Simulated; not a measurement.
Geometry (Å), basis STO-3G:
```xyz
2

Al     0.00000     0.00000    -0.62737
N      0.00000     0.00000     1.16512
```

Output of a run of the program:

```
Functional definition: PBE0
integrals: 0.00 GiB planned
156 factors; integrals over basis functions are off by at most 3.2e-5 eV
mean field: 0.06 GiB planned
mean field evaluation 1: about -7971.1133 eV, gradient 2.5e1 eV
mean field evaluation 2: about -7904.9059 eV, gradient 8.5e1 eV
mean field evaluation 4: about -7977.9481 eV, gradient 4.2e0 eV
mean field evaluation 8: about -7978.1050 eV, gradient 3.3e-2 eV
mean field evaluation 16: about -7978.1144 eV, gradient 3.7e-1 eV
mean field evaluation 32: about -7978.1863 eV, gradient 3.1e-5 eV
mean field -7978.18632866 eV, -293.1929397693 hartree, gradient 4.0e-6 eV, S^2 2.008062; 4 other end points of the search recorded, 0 dependent functions left out
reference -7978.18633887 eV, -293.1929401447 hartree; 11, 9 occupied and 3, 5 virtual orbitals, 156 factors
Total energy: -7978.18633887 eV, -293.1929401447 hartree
```

Write an input that produces this run.

This is not unique; one that fits is 
Input:
```yaml
crystal:
  periodic: [false, false, false]
  atoms:
    - {symbol: Al, position_ang: [-0.00000000, -0.00000000, -0.62737388]}
    - {symbol: N, position_ang: [0.00000000, 0.00000000, 1.16512291]}
basis:
  gaussian:
    orbitals: STO-3G
hamiltonian:
  xc: {name: PBE0}
magnetization: {spin_polarized: true, initial_magnetization: 2}
```
